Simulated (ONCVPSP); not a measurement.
# LDA (Perdew-Zunger) ONCV dataset for Po (Z = 84), fully relativistic all-electron reference.

- Element: polonium (Po)
- Generator: ONCVPSP 4.0.1
- Type: optimised norm-conserving Vanderbilt (ONCV)
- Functional: LDA (Perdew-Zunger)
- Relativity: fully relativistic
- Frozen core: [Xe] 4f14 5d10
- Valence charge: 6
- Reference configuration: 6s2 6p4
- Partial waves: 6s: rc 1.75 bohr, ncon 3, nbas 8, qcut 3.9 1/bohr, local; 6p: rc 2.45 bohr, ncon 3, nbas 8, qcut 3.4 1/bohr, 2 projectors, debl 3.8 Ha
- Local potential: the s channel
- Core correction: none

Open shells are filled in proportion to 2j + 1.

All-electron outer shells of the reference configuration (LDA (Perdew-Zunger), scalar-relativistic, ld1.x):

```json
{"shell": "5p", "level (eV)": "-106.27", "outermost node (bohr)": "0.47", "outermost maximum (bohr)": "0.83"}
{"shell": "5d", "level (eV)": "-33.33", "outermost node (bohr)": "0.50", "outermost maximum (bohr)": "0.99"}
{"shell": "6s", "level (eV)": "-17.20", "outermost node (bohr)": "0.96", "outermost maximum (bohr)": "1.79"}
{"shell": "6p", "level (eV)": "-5.82", "outermost node (bohr)": "1.11", "outermost maximum (bohr)": "2.30"}
```

Is a potential produced?

No. ONCVPSP 4.0.1 stopped with "ERROR pspot: first pseudo wave function has node, program will stop": the optimised pseudo-wave of the first projector has a node, so the radial equation cannot be inverted for a potential. It happened in the s channel.

The ONCVPSP run behind this lasted 0.33 s of wall time on one thread (processor not recorded).
